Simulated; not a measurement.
Results of a calculation; reference values are marked as such.
Q: Cn I, configuration [Rn] 5f13 6d10 7p3 (a chosen configuration; the ground configuration is not known). Code: a radial shooting solver on a logarithmic mesh with Libxc functionals. Model: scalar-relativistic Kohn-Sham, PBE, spin-polarised, spherical densities, finite nucleus; open shells are filled with parallel spins first (spin-orbit coupling, left out, can overturn this in heavy ions); Fermi nuclear charge, rms radius 6.07 fm (estimated from 0.836 A^(1/3) + 0.57 fm). Some entries of the table are withheld. Estimate them.

| orbital | occ. | eigenvalue (eV) | <1/r> (bohr^-1) | <r> (bohr) |
|---|---|---|---|---|
| 1s up | 1 | -192164.4 | 187.1 | 0.009809 |
| 1s down | 1 | -192164.4 | 187.1 | 0.009809 |
| 2s up | 1 | -39127.17 | 44.17 | 0.04119 |
| 2s down | 1 | -39127.15 | 44.17 | 0.04119 |
| 2p up | 3 | -29405.70 | 31.38 | 0.04156 |
| 2p down | 3 | -29405.67 | 31.38 | 0.04156 |
| 3s up | 1 | -10493.39 | 15.73 | 0.1076 |
| 3s down | 1 | -10493.11 | 15.73 | 0.1076 |
| 3p up | 3 | -7899.949 | 12.28 | 0.1173 |
| 3p down | 3 | -7899.633 | 12.28 | 0.1173 |
| 3d up | 5 | -6323.516 | 11.04 | 0.1083 |
| 3d down | 5 | -6323.259 | 11.04 | 0.1083 |
| 4s up | 1 | -3003.521 | 6.876 | 0.2295 |
| 4s down | 1 | -3003.328 | 6.875 | 0.2295 |
| 4p up | 3 | -2164.308 | 5.582 | 0.2577 |
| 4p down | 3 | -2164.154 | 5.582 | 0.2577 |
| 4d up | 5 | -1564.563 | 4.991 | 0.2662 |
| 4d down | 5 | -1564.387 | 4.991 | 0.2662 |
| 4f up | 7 | -1007.927 | 4.630 | 0.2527 |
| 4f down | 7 | -1007.653 | 4.630 | 0.2527 |
| 5s up | 1 | -786.9492 | 3.257 | 0.4528 |
| 5s down | 1 | -786.2246 | 3.258 | 0.4527 |
| 5p up | 3 | -507.5632 | 2.662 | 0.5238 |
| 5p down | 3 | -506.6791 | 2.663 | 0.5237 |
| 5d up | 5 | -288.8941 | 2.277 | 0.5900 |
| 5d down | 5 | -287.9558 | 2.277 | 0.5900 |
| 6s up | 1 | -149.1295 | 1.493 | (1) |
| 6s down | 1 | -148.4705 | 1.491 | (2) |
| 5f up | 7 | -88.4481 | 1.849 | 0.7005 |
| 5f down | 6 | -87.5487 | 1.848 | 0.7011 |
| 6p up | 3 | -72.7036 | 1.151 | 1.146 |
| 6p down | 3 | -72.3048 | 1.149 | 1.147 |
| 6d up | 5 | -16.7961 | 0.7994 | (3) |
| 6d down | 5 | -16.2794 | 0.8080 | (4) |
| 7p up | 3 | -4.3937 | 0.3556 | 3.498 |

A: 
(1) 6s up <r> (bohr): 0.9190
(2) 6s down <r> (bohr): 0.9201
(3) 6d up <r> (bohr): 1.620
(4) 6d down <r> (bohr): 1.598

Run time: the calculation behind this needed 0.48 s of wall time on one thread (processor not recorded).
